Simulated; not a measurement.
Isoelectronic series with 22 electrons, each ion in its NIST ground configuration. Calculated with a radial shooting solver on a logarithmic mesh with Libxc functionals: Dirac Kohn-Sham, LDA (Slater exchange, Perdew-Wang correlation), spin-unpolarised, spherical densities, point nucleus; open shells fill j = l - 1/2 first. Total energies (hartree) and mean radii <r> (bohr) (* marks an orbital that is empty in some or all of the ions):

ion	configuration	E (hartree)	3d5/2*	3d3/2	3p3/2
Ti	[Ar] 3d2 4s2	-851.73522	1.615	1.609	1.091
Zn8+	[Ar] 3d4	-1769.87662	0.6491	0.6468	0.6544
Sr16+	[Ar] 3d4	-3048.68622	0.4232	0.4208	0.4577
Pd24+	[Ar] 3d4	-4699.28440	0.3171	0.3145	0.3519
Xe32+	[Ar] 3d4	-6738.46752	0.2541	0.2512	0.2854
Sm40+	[Ar] 3d4	-9188.8558	0.2122	0.2089	0.2397
Yb48+	[Ar] 3d4	-12080.5476	0.1821	0.1785	0.2063
Pt56+	[Ar] 3d4	-15453.8583	0.1595	0.1554	0.1806
Rn64+	[Ar] 3d4	-19363.8450	0.1418	0.1373	0.1604
Pu72+	[Ar] 3d4	-23888.1785	0.1275	0.1227	0.1439
No80+	[Ar] 3d4	-29141.9598	0.1158	0.1106	0.1302
Ds88+	[Ar] 3d4	-35308.8874	0.1060	0.1004	0.1186

Time and hardware: 12 timed runs behind this needed 0.09 to 0.12 s of wall time each (median 0.1 s), on one thread (processor not recorded).
